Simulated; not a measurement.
Reactions of H6Si2Te (`[SiH3][SiH2][TeH]`).

Program: an electronic-structure code. Geometries: PBE0-D4/def2-TZVP. ΔE: electronic, gas phase. CCSD(T)/CBS adds triple-zeta CCSD(T) − MP2 to the extrapolated MP2 energy (def2 sets, frozen cores). This one scheme is used for every species. DFT in def2-TZVPP. B3LYP here is the variant with VWN-RPA as its local correlation; programs differ in this. def2 core potentials past Kr. For Ge, Se, Sn, Te outer-core shells are correlated without core-valence functions, which leaves a few kJ/mol of doubt a bond. Scalar relativity is left out up to krypton. One conformer a species, not always the lowest.

```
                                                                         reaction  CCSD(T)/CBS(def2) (kJ/mol)
        `[SiH3][SiH2][TeH]` + `O=C(O)[SeH]` → `O=C([SeH])O[SiH3]` + `[SiH3][TeH]`                         -73
       `[SiH3][SiH2][TeH]` + `N[SiH2][SeH]` → `N[SiH2][Se][SiH3]` + `[SiH3][TeH]`                         -60
                           `[SiH3][SiH2][TeH]` + H₂Se → `[SeH][SiH2][TeH]` + SiH₄                         -59
       `[SiH3][SiH2][TeH]` + `[OH][Ge][OH]` → `[OH][Ge][O][SiH3]` + `[SiH3][TeH]`                         -99
                      `[SiH3][SiH2][TeH]` + `B[SeH]` → `B[Se][SiH2][SiH3]` + H₂Te                           6
                                `[SiH3][SiH2][TeH]` + H–F → `F[SiH2][TeH]` + SiH₄                           ?
                                `[SiH3][SiH2][TeH]` + H₂S → `S[SiH2][TeH]` + SiH₄                         -53
`[SiH3][SiH2][TeH]` + `[CH3][SnH2][Cl]` → `[SiH3][CH2][SnH2][Cl]` + `[SiH3][TeH]`                           ?
           `[SiH3][SiH2][TeH]` + `BN[SiH2]Cl` → `BN([SiH2][SiH3])[SiH2]Cl` + H₂Te                          27
                            `[SiH3][SiH2][TeH]` + `C=N` → `C=N[SiH2][TeH]` + SiH₄                           ?
```

(1) Fill in the missing values. (An estimate is asked.)

Largest T1 diagnostic: 0.015, for `[OH][Ge][OH]`.

## Answers

(1) The calculation gave: `[SiH3][SiH2][TeH]` + H–F → `F[SiH2][TeH]` + SiH₄: -121.6 kJ/mol; `[SiH3][SiH2][TeH]` + `[CH3][SnH2][Cl]` → `[SiH3][CH2][SnH2][Cl]` + `[SiH3][TeH]`: +3.6 kJ/mol; `[SiH3][SiH2][TeH]` + `C=N` → `C=N[SiH2][TeH]` + SiH₄: -40.9 kJ/mol.

Wall-clock times of runs on species here (2 to 15 atoms): PBE0-D4/def2-TZVPP single point (24 runs), 0.15 to 6.5 s each on 2 to 4 threads, plus one NVIDIA H100 GPU for one of the runs; PBE0-D4/def2-TZVP relaxation (24 runs), 0.6 s to 2.7 min each on 2 to 4 threads, plus one NVIDIA H100 GPU for one of the runs; CCSD(T)/def2-TZVPP single point (24 runs), 0.25 s to 5.8 min each on 2 to 4 threads, plus one NVIDIA H100 GPU for one of the runs; PBE0-D4/def2-TZVP vibrational analysis (19 runs), 1.2 s to 3.1 min each on 2 to 4 threads. They ran on various AMD EPYC, Arm Neoverse and Intel Xeon processors (where recorded). Some hosts and some GPUs were shared with other jobs. The program was a development build.
